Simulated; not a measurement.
A set of 12 reactions (ligand exchange), with CCSD(T)/CBS values in kJ/mol:

| reaction | ΔE |
| --- | --- |
| `[SiH3]OB1N[SiH2]1` + H₂S → `SB1N[SiH2]1` + `O[SiH3]` | 45.7 |
| `C[SiH2][AlH][CH2]O` + `O[SiH3]` → `C[SiH2][AlH][O][SiH3]` + CH₃OH | -184.1 |
| `[SiH3]/N=C/Cl` + `[OH][GeH3]` → `[SiH3][O][GeH3]` + `N=CCl` | -56.6 |
| `S[Si](Cl)(Cl)Cl` + H₂Te → `Cl[Si](Cl)(Cl)[TeH]` + H₂S | -1.1 |
| `F[Si](F)(F)BCl` + `O[SiH](O)O` → `O[SiH](O)O[Si](F)(F)F` + `BCl` | -160.5 |
| `F[Si@@H]1O[C@H]1[SiH3]` + `O[Si]O[SiH3]` → `[SiH3]O[Si]O[SiH3]` + `F[SiH]1CO1` | -94.3 |
| `[BH2][GeH2][C](C)=N` + CH₃OH → `[BH2][GeH2][O]C` + `CC=N` | -37.0 |
| `O/C(F)=N/[SiH3]` + `[NH2][SnH2][OH]` → `[OH][SnH2][NH][SiH3]` + `N=C(O)F` | -16.6 |
| `O[SiH2][CH2][GaH2]` + `O[SiH](Cl)Cl` → `O[SiH2]O[SiH](Cl)Cl` + `[CH3][GaH2]` | -88.2 |
| `[CH3][Ga]([CH3])[NH2]` + H₂Te → `[CH3][Ga]([CH3])[TeH]` + NH₃ | -76.2 |
| `C[SiH]([SiH3])[SiH3]` + `C=N` → `C=N[SiH](C)[SiH3]` + SiH₄ | -29.3 |
| `BN[SiH2]NC` + HCl → `BN[SiH2]Cl` + CH₃NH₂ | -40.4 |

Program: an electronic-structure code. Geometries: PBE0-D4/def2-TZVP. ΔE: electronic, gas phase. CCSD(T)/CBS is the MP2 limit (def2-TZVPP, def2-QZVPP) plus CCSD(T) − MP2 in def2-TZVPP, frozen cores. This one scheme is used for every species. Double bonds are as drawn, so ΔE can hold a change between cis and trans. Functionals use def2-TZVPP. B3LYP here is the variant with VWN-RPA as its local correlation; programs differ in this. Elements past krypton have def2 core potentials. For Ga, Ge, Sn, Te outer-core shells are correlated without core-valence functions, which leaves a few kJ/mol of doubt a bond. Scalar relativity is left out up to krypton. One conformer a species, not always the lowest. Close contacts that the SMILES don't draw, and that count in the energies: Ga···O 2.24 Å in `O[SiH2][CH2][GaH2]`.

Q: Give the mean, mean absolute and largest difference (level minus CCSD(T)/CBS, kJ/mol) for: r2SCAN-D4, PBE0-D4, ωB97X-V, ωB97M-V, B2PLYP, PBE0, B3LYP, MP2/def2-TZVPP, CCSD/def2-TZVPP, HF/def2-QZVPP, MP2/def2-QZVPP, SCS-MP2/def2-QZVPP, MP2/CBS(def2), CCSD/CBS(def2). (An estimate is asked.)

A: Computed: 
```tsv
level	mean	mean absolute	largest
r2SCAN-D4	1.9	3.0	6.7
PBE0-D4	4.3	6.6	14.3
ωB97X-V	1.4	3.1	-8.5
ωB97M-V	1.3	3.2	7.3
B2PLYP	-1.1	4.1	-8.4
PBE0	4.4	7.0	16.6
B3LYP	0.1	5.3	-9.6
MP2/def2-TZVPP	-1.7	3.1	-8.6
CCSD/def2-TZVPP	-0.7	4.0	7.6
HF/def2-QZVPP	-11.9	17.4	-31.9
MP2/def2-QZVPP	-2.5	3.2	-8.9
SCS-MP2/def2-QZVPP	-3.8	4.2	-10.5
MP2/CBS(def2)	-2.6	3.6	-8.4
CCSD/CBS(def2)	-1.5	2.3	-4.4
```

The largest T1 diagnostic in the set is 0.014, for `O[Si]O[SiH3]` (customary mark 0.02).

CCSD(T)/CBS is a level of theory with its own doubt, and the functionals carry their triple-zeta basis error, so these figures describe this set and don't rank the functionals.

Wall-clock times of runs on species here (2 to 14 atoms): PBE0-D4/def2-TZVPP single point (44 runs), 0.2 to 8.5 s each on 2 to 4 threads, plus one NVIDIA H100 GPU for 3 of the runs; wB97X-V/def2-TZVPP single point (44 runs), 0.45 to 18 s each on 2 to 4 threads, plus one NVIDIA H100 GPU for 3 of the runs; MP2/def2-QZVPP single point (32 runs), 4.2 to 60 s each on 2 to 4 threads, plus one NVIDIA H100 GPU for 4 of the runs; PBE0-D4/def2-TZVP vibrational analysis (34 runs), 1.5 s to 3.7 min each on 2 to 4 threads, plus one NVIDIA H100 GPU for 2 of the runs. They ran on various AMD EPYC, Arm Neoverse and Intel Xeon processors (where recorded). Some hosts and some GPUs were shared, so the times are rough. The program was a development build.
